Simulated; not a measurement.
Reaction (ligand exchange at the Si–C bond): `C[SiH](F)C#N` + `N[SiH](Cl)Cl` → `C[SiH](F)N[SiH](Cl)Cl` + `C#N`

Computed with an electronic-structure code on PBE0-D4/def2-TZVP structures; ΔE is electronic, products minus reactants. CBS: MP2 limit from def2 TZ/QZ plus the TZ coupled-cluster correction, frozen cores. This one scheme is used for every species. One conformer a species, not always the lowest.

```
             level  ΔE (kJ/mol)
CCSD(T)/def2-TZVPP        -37.2
     HF/def2-QZVPP        -28.5
    MP2/def2-QZVPP        -37.5
      HF/CBS(def2)        -28.5
```

(1) What does CCSD(T)/CBS give? (Estimate.)

Largest T1 diagnostic among the species: 0.014.

Answers

(1) The calculation gave: -37.5 kJ/mol. The listed levels differ from it by 0.3, 9.0, 0.0, 9.0 kJ/mol.

From PBE to PBE0 (25 % exact exchange), in def2-TZVPP and without D4, ΔE moves by −3.3 kJ/mol. The D4 term adds −12.3 kJ/mol with B3LYP and −7.3 kJ/mol with PBE0; it sums over pairs of atoms, weighted by their polarisabilities, and B3LYP, whose exchange is more repulsive, gets the larger term. In def2-TZVPP, CCSD(T) changes the Hartree–Fock value by −8.9 kJ/mol (the triples alone add −0.9 kJ/mol) and MP2 changes it by −9.0 kJ/mol.

B3LYP here is the variant with VWN-RPA as its local correlation; programs differ in this.

CCSD(T)/CBS has its own doubt, a few kJ/mol and more with outer-core shells, so smaller differences from it don't rank the levels.

Wall-clock times of runs on species here (3 to 13 atoms): PBE0-D4/def2-TZVPP single point (4 runs), 0.3 to 8 s each on 2 threads, plus one NVIDIA H100 GPU for one of the runs; PBE0-D4/def2-TZVP vibrational analysis (3 runs), 3.6 s to 3.3 min each on 2 threads. The processor was AMD EPYC 7R13 (where recorded). Some hosts and some GPUs were shared, so the times are rough. The program was a development build.
